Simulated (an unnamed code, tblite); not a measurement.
Cost and result up the ladder for Al(CNMe)H3 (C₂H₆AlN) (10 atoms). The state is a singlet with charge 0. Geometry: r2SCAN-D4/def2-SVP.

| atom | x (Å) | y (Å) | z (Å) |
| --- | --- | --- | --- |
| Al1 | 0.412 | 2.344 | -0.493 |
| C2 | 0.059 | 0.334 | -0.069 |
| N3 | -0.138 | -0.790 | 0.169 |
| C4 | -0.378 | -2.151 | 0.452 |
| H5 | -0.537 | -2.281 | 1.532 |
| H6 | 0.488 | -2.751 | 0.137 |
| H7 | -1.272 | -2.489 | -0.091 |
| H8 | 0.589 | 2.245 | -2.086 |
| H9 | 1.736 | 2.568 | 0.386 |
| H10 | -0.959 | 2.971 | 0.062 |

The unnamed code on 4 threads of Arm Neoverse V1 on a shared host; xTB runs through tblite. Times are rough, summed over both states, and most runs start from the orbitals of an earlier one. PBE0-D4/def2-TZVP serves as the yardstick here, not as an exact answer. The other state is a triplet.

The xTB rows come from tblite. HOMO above LUMO, or a gap near zero within one spin, warns that the state may not be the lowest or that an electron is smeared out.

Run but left out: PBE-D4/def2-TZVP (triplet: an occupied level 0.05 eV above an empty one).

xTB has no spin-polarisation term.

```csv
level,functions,vertical triplet (eV),difference from PBE0-D4/def2-TZVP (eV),remarks
r2SCAN-D4/def2-TZVP,166,5.25,-0.24,gap within one spin near zero (triplet)
PBE0-D4/def2-TZVP (with forces),166,5.49,0.00,–
GFN1-xTB,33,5.11,-0.38,–
GFN2-xTB,27,3.90,-1.59,–
```

Question: Estimate how long each takes.

Answer: PBE0-D4/def2-TZVP (with forces) 10 s; r2SCAN-D4/def2-TZVP 16 s. On shared hardware such times vary by a factor of up to 3.
